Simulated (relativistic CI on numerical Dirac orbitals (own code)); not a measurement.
## Calculated levels, Th X

Computed by Dirac-Coulomb-Breit CI, separate exchange-only KLI orbitals for each configuration, a model potential for QED, unscaled Slater integrals (own radial code, finite nucleus).

Configuration list (outside the closed core [Xe] 4f14): 5d10 6s2 6p, 5d10 6s2 5f, 5d10 6s 6p2, 5d10 6s2 6d, 5d10 6p3, 5d10 6s 6p 6d, 5d10 6s2 6f, 5d10 6s 6p 5f, 5d10 6s 5f2, 5d10 6s2 7s, 5d10 6p2 5f, 5d10 6s2 6g, 5d10 6s 6p 6f, 5d10 6s2 7p, 5d9 6s2 6p 5f, 5d10 6p2 6d, 5d10 6s 6p 6g, 5d10 6s 6d2, 5d10 6s2 5g, 5d10 6s2 7d, 5d10 6s 6p 7s, 5d10 6p2 7s, 5d10 6s2 8s, 5d10 6p 5f 6d, 5d10 6s 6d 7s, 5d10 6s 5f 6f, 5d10 6s2 8p, 5d9 6s2 6p2, 5d10 6s 6p 7p, 5d10 6p 5f2, 5d10 5f3, 5d10 5f2 6d, 5d10 5f2 6f, 5d10 6p 6d2, 5d10 5f 6d2, 5d10 6d3, 5d10 6d2 6f, 5d10 6s 5f 6d, 5d10 6s 5f 7s, 5d10 5f 6d 7s, 5d10 5f2 7s, 5d10 6p 6f2, 5d10 5f 6f2, 5d10 6d 6f2, 5d10 6f3. Double excitations out of closed p, d and f shells are left out; levels of such configurations are missing from the list, as are those of other unlisted configurations, and high levels can miss mixing partners. Some configurations lack a partner that the ground configuration has and come out too high, among them 5d9 6s2 6p 5f, 5d9 6s2 6p2, 5d10 6s2 7s, 5d10 6s2 6g, 5d10 6s2 7p.

The lowest level is 5d10 6s2 6p 2P°_1/2, with 99 % of that term; Hund's rules for 5d10 6s2 6p give 2P° with J = 1/2, in agreement.

```
No.  Configuration  Term     J   E (eV)    %  Landé g
  1    5d10 6s2 6p   2P°   1/2   0.0000   99    0.665
  2    5d10 6s2 6p   2P°   3/2  10.7199   98    1.334
  3     6s 6p2(3P)    4P   1/2  17.9106   69    2.349
  4    5d10 6s2 5f   2F°   5/2  21.9719   98    0.856
  5    5d10 6s2 5f   2F°   7/2  22.5914   98    1.143
  6     6s 6p2(3P)    4P   3/2  25.9671   93    1.678
  7     6s 6p2(3P)    4P   5/2  27.7828   49    1.394
  8     6s 6p2(1D)    2D   3/2  30.1822   69    0.943
  9     6s 6p2(3P)    2P   1/2  31.1697   71    1.150
 10     6s 6p2(3P)    4P   5/2  37.1941   27    1.112
 11  5d10 6s 6p 5f    4G   5/2  37.4567   39    0.993
 12    5d10 6s2 6d    2D   3/2  37.8034   61    0.755
 13  5d10 6s 6p 5f    4G   7/2  38.2308   44    1.131
 14  5d10 6s 6p 5f    4F   5/2  39.0481   26    1.089
 15  5d10 6s 6p 5f    2F   7/2  39.0944   37    1.172
 16  5d10 6s 6p 5f    4G   9/2  39.7640   41    1.219
 17  5d10 6s 6p 5f    4F   3/2  39.9992   46    0.728
 18  5d10 6s 6p 5f    2F   5/2  40.7819   35    1.053
 19  5d10 6s 6p 5f    2G   7/2  41.2487   58    1.023
 20    5d10 6s2 6d    2D   5/2  41.9546   36    1.122
 21     6s 6p2(1S)    2S   1/2  42.3101   69    1.838
 22     6s 6p2(3P)    2P   3/2  42.7388   56    1.121
 23  5d10 6s 6p 5f    4F   7/2  48.0587   49    1.172
 24  5d10 6s 6p 5f    4F   9/2  48.1963   50    1.253
 25  5d10 6s 6p 5f    4F   5/2  48.4469   41    1.133
 26  5d10 6s 6p 5f    4G  11/2  48.7626  100    1.273
 27  5d10 6s 6p 5f    4D   3/2  48.9590   79    1.044
 28  5d10 6s 6p 5f    4D   1/2  49.2709  100   -0.003
 29  5d10 6s 6p 5f    2F   7/2  49.3937   46    1.175
 30  5d10 6s 6p 5f    2F   5/2  50.1329   41    1.067
 31       5d10 6p3   2P°   3/2  50.2721   35    1.269
 32  5d10 6s 6p 5f    2G   9/2  50.6838   85    1.131
 33    5d10 6s2 7s    2S   1/2  50.7997   97    2.000
 34  5d10 6s 6p 5f    2D   3/2  51.9875   82    0.806
 35  5d10 6s 6p 5f    2F   5/2  53.0214   71    0.927
 36  5d10 6s 6p 5f    2G   7/2  53.1063   72    0.942
 37  5d10 6s 6p 5f    2F   7/2  53.5253   68    1.097
 38  5d10 6s 6p 5f    2G   9/2  53.6274   88    1.122
 39  5d10 6s 6p 6d   4F°   3/2  54.0787   80    0.533
 40  5d10 6s 6p 5f    2D   3/2  54.5588   90    0.786
 41  5d10 6s 6p 6d   4F°   5/2  55.1069   51    1.062
 42  5d10 6s 6p 5f    2D   5/2  55.1659   84    1.191
 43  5d10 6s 6p 6d   4F°   5/2  56.7346   20    1.227
 44  5d10 6s 6p 6d   4D°   3/2  57.7390   27    1.340
 45  5d10 6s 6p 6d   4D°   1/2  57.8622   68    0.361
```

Energies count from the lowest computed level; ° marks odd parity. Percentages are summed over parent terms; the parents shown are those of the largest component, closed shells are left out there.

The mean weight of the leading LS term, summed over parents, in these 45 levels is 63 %, and that of the leading jj configuration (from the same eigenvectors) 82 %, so jj coupling describes them better and the LS labels are nominal.

At this charge transitions that keep the count of f electrons are usually good to a few per cent. Levels and lines within the n = 5 or 6 shells can be off by up to 10 % or somewhat more, and those that change n by about 2 %, since core polarisation is missing. Levels that differ in their count of f electrons can be misplaced by several ten thousand cm⁻¹, since the correlation energy of f electrons is missing or only estimated; rates across such gaps can be off by orders of magnitude.

LS names give the leading component of a level, which can be under half, so a name can repeat, a term be missing and a line seem to break the LS rules.

Run time: the calculation behind this needed 5.9 s (wall time) on one thread of Intel Xeon Platinum 8488C (Sapphire Rapids). The host was shared with other jobs.
